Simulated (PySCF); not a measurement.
C4H8ClF, SMILES CCC[C@@H](F)Cl. Atoms are numbered in the order given.

```xyz
14

C     -3.1265    -0.2531     0.1939
C     -1.7088    -0.8197     0.1513
C     -0.6390     0.2753     0.1815
C      0.7664    -0.2820     0.1235
F      0.9466    -0.9956    -1.0257
Cl     1.9904     1.0455     0.1807
H     -3.3154     0.4101    -0.6661
H     -3.2953     0.3370     1.1098
H     -3.8797    -1.0557     0.1691
H     -1.5702    -1.4258    -0.7587
H     -1.5546    -1.5049     1.0043
H     -0.7285     0.8812     1.0976
H     -0.7643     0.9634    -0.6711
H      0.9987    -0.9418     0.9735
```

The structure is a stationary point at B3LYP-D3(BJ)/def2-SVP. The structure was generated by enumeration; whether it is a known compound was not checked. One conformer was computed; it need not be the lowest.

Calculation: PBE/def2-TZVP (PySCF).

ESP charges are fitted to the potential on shells at 1.4 to 2.0 van der Waals radii. Atomic charges (e):

| atom | meta-Löwdin | ESP fit | IAO | Mulliken | Löwdin |
|---|---|---|---|---|---|
| C1 | -0.34 | -0.49 | -0.43 | -0.35 | -0.32 |
| C2 | -0.20 | 0.33 | -0.26 | -0.19 | -0.30 |
| C3 | -0.22 | -0.11 | -0.28 | -0.20 | -0.29 |
| C4 | 0.22 | -0.09 | 0.18 | 0.15 | -0.61 |
| F5 | -0.27 | -0.12 | -0.28 | -0.16 | 0.16 |
| Cl6 | -0.12 | -0.12 | -0.11 | -0.13 | 0.29 |
| H7 | 0.11 | 0.11 | 0.14 | 0.12 | 0.12 |
| H8 | 0.11 | 0.11 | 0.14 | 0.11 | 0.12 |
| H9 | 0.12 | 0.12 | 0.15 | 0.13 | 0.12 |
| H10 | 0.12 | -0.02 | 0.15 | 0.12 | 0.14 |
| H11 | 0.10 | -0.04 | 0.13 | 0.09 | 0.14 |
| H12 | 0.12 | 0.06 | 0.15 | 0.11 | 0.15 |
| H13 | 0.12 | 0.09 | 0.15 | 0.11 | 0.15 |
| H14 | 0.13 | 0.16 | 0.16 | 0.10 | 0.13 |

Computed Mayer and Wiberg (Löwdin basis) orders of the bonds:
```
bond    Mayer  Wiberg
------  -----  ------
C1–C2    1.01    1.30
C2–C3    0.99    1.21
C3–C4    1.02    1.26
C4–F5    1.09    1.72
C4–Cl6   1.11    1.61
C1–H7    0.97    0.90
C1–H8    0.97    0.90
C1–H9    0.97    0.90
C2–H10   0.95    0.84
C2–H11   0.95    0.84
C3–H12   0.93    0.83
C3–H13   0.94    0.83
C4–H14   0.96    0.86
```
